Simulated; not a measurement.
`C[CH](C)[GaH2]` + `[OH][SbH2]` → `[GaH2][O][SbH2]` + propane at 500 K and 1 bar (ligand exchange at a Ga–C bond).

Gas-phase electronic energies from the program, PBE0-D4/def2-TZVP geometries. CCSD(T)/CBS is the MP2 limit (def2-TZVPP, def2-QZVPP) plus CCSD(T) − MP2 in def2-TZVPP, frozen cores. Elements past krypton have def2 core potentials. For Ga, Sb outer-core shells are correlated without core-valence functions, which leaves a few kJ/mol of doubt a bond. Scalar relativity is left out up to krypton.

```
          species  CCSD(T)/CBS energy (Eh)  H − E (kJ/mol)  S (J/(mol·K))
 `C[CH](C)[GaH2]`              -2043.49535           325.1          416.5
     `[OH][SbH2]`               -316.98030            96.1          310.6
`[GaH2][O][SbH2]`              -2241.53579           119.2          400.4
            `CCC`               -118.98051           304.1          314.1
```

H − E and S are ideal-gas, rigid-rotor, harmonic terms from PBE0-D4/def2-TZVP, for one conformer and one mirror image of each species. 1 Eh = 2625.50 kJ/mol, R = 8.31446 J/(mol·K).

**Question.** By hand: ΔE, ΔH, ΔS and ΔG.

**Answer.** ΔE = (-2241.53579) + (-118.98051) − (-2043.49535) − (-316.98030) = -0.04065 Eh = -106.7 kJ/mol. Δ(H − E) = 119.2 + 304.1 − 325.1 − 96.1 = 2.1, so ΔH = -104.6 kJ/mol. ΔS = 400.4 + 314.1 − 416.5 − 310.6 = -12.6 J/(mol·K). ΔG = -104.6 − 500 × (-12.6)/1000 = -98.3 kJ/mol.

**Question.** By hand: the equilibrium constant, and the temperature at which ΔG would vanish if ΔH and ΔS stayed fixed.

**Answer.** log₁₀ K = −ΔG/(RT ln 10) = 10.3. ΔG = 0 at ΔH/ΔS = 8302 K, far beyond where these terms or the molecules hold.

The number of gas molecules stays the same, so ΔS is small and ΔH decides. A doubt of 5 kJ/mol in ΔE shifts log₁₀ K by 0.5 here. Other conformers and mirror images would add mixing entropy, several J/(mol·K) or more a flexible species. Modes under 60 cm⁻¹, often nearly free rotors, make the harmonic entropy too high. These are equilibria of isolated gas molecules and say nothing of rates. Largest T1 diagnostic: 0.016 (customary marks: 0.02 for closed shells, 0.045 for open ones).

Wall-clock times of runs on species here (5 to 13 atoms): PBE0-D4/def2-TZVPP single point (4 runs), 1.1 to 3.8 s each; MP2/def2-QZVPP single point (4 runs), 4.6 to 23 s each; PBE0-D4/def2-TZVP relaxation (4 runs), 8.5 s to 2 min each; CCSD(T)/def2-TZVPP single point (4 runs), 12 s to 3.2 min each; PBE0-D4/def2-TZVP vibrational analysis (4 runs), 27 s to 2.5 min each. They ran on 2 to 4 threads of various Arm Neoverse and Intel Xeon processors (where recorded). Some hosts were shared with other jobs. The program was a development build.
